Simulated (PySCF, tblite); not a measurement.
Isomers of C4H12FNSi2. Computed values, GFN2-xTB/tblite, gas phase, harmonic and unscaled. The method is semi-empirical: single wavenumbers can be off by several per cent or more. Modes of hydrogen on silicon can be 10 to 20 % off. One conformer each.

Electronic energies: PBE0/pcSseg-1 single points on the GFN2-xTB geometries (PySCF, gas phase).

```csv
SMILES,"electronic energy, lowest = 0 (kcal/mol)"
N[SiH2][C@@H]1[SiH2]CC[C@H]1F,0.0
C=NC([SiH3])([SiH3])CCF,61.7
FC[Si@]1(C[SiH3])CCN1,22.0
C[Si@@H](N[SiH3])C1(F)CC1,13.9
F[SiH2]N(C[SiH3])C1CC1,13.0
```

**Question.** How do GFN2-xTB zero-point energies change the relative energies?

**Answer.** 
```
                       SMILES  ZPE (kcal/mol)  of it from modes above 1550 cm⁻¹  electronic (kcal/mol)  with ZPE, lowest = 0 (kcal/mol)  lowest mode (cm⁻¹)  rings
N[SiH2][C@@H]1[SiH2]CC[C@H]1F            94.5                              48.2                    0.0                              0.0                  42      1
       F[SiH2]N(C[SiH3])C1CC1            92.8                              46.6                   13.0                             11.3                  49      1
    C[Si@@H](N[SiH3])C1(F)CC1            92.3                              48.5                   13.9                             11.7                  13      1
        FC[Si@]1(C[SiH3])CCN1            94.7                              48.7                   22.0                             22.2                  39      1
      C=NC([SiH3])([SiH3])CCF            89.4                              47.4                   61.7                             56.6                  61      0
```

The zero-point energies span 5.3 kcal/mol, from `C=NC([SiH3])([SiH3])CCF` to `FC[Si@]1(C[SiH3])CCN1`. The order is unchanged.

**Question.** And how do the electronic energies of GFN2-xTB itself compare?

**Answer.** `N[SiH2][C@@H]1[SiH2]CC[C@H]1F` 33.6; `F[SiH2]N(C[SiH3])C1CC1` 0.0; `C[Si@@H](N[SiH3])C1(F)CC1` 34.1; `FC[Si@]1(C[SiH3])CCN1` 59.6; `C=NC([SiH3])([SiH3])CCF` 66.9 kcal/mol, lowest = 0. Against the energies above, taken from the same isomer `N[SiH2][C@@H]1[SiH2]CC[C@H]1F`, the largest difference is 46.6 kcal/mol.

**Question.** What do entropy and thermal enthalpy add at 298.15 K and 1 bar (rigid rotor, harmonic oscillator, one conformer each)?

**Answer.** 
```tsv
SMILES	point group	symmetry number	S (cal/(mol K))	H − H(0) (kcal/mol)	ZPE + H − H(0) − TS (kcal/mol)
N[SiH2][C@@H]1[SiH2]CC[C@H]1F	C1	1	101.6	7.40	71.6
F[SiH2]N(C[SiH3])C1CC1	C1	1	104.8	7.65	69.2
FC[Si@]1(C[SiH3])CCN1	C1	1	108.9	8.05	70.3
C=NC([SiH3])([SiH3])CCF	C1	1	106.8	8.23	65.8
```

Not tabulated: `C[Si@@H](N[SiH3])C1(F)CC1` (lowest mode only 13 cm⁻¹).

Wall time of the runs with 20 atoms in the input: PBE0/pcSseg-1 NMR shielding in PySCF (5 runs), 52 s to 2.1 min each. They ran on one thread of various Arm Neoverse and Intel Xeon processors. The hosts were shared with other jobs.
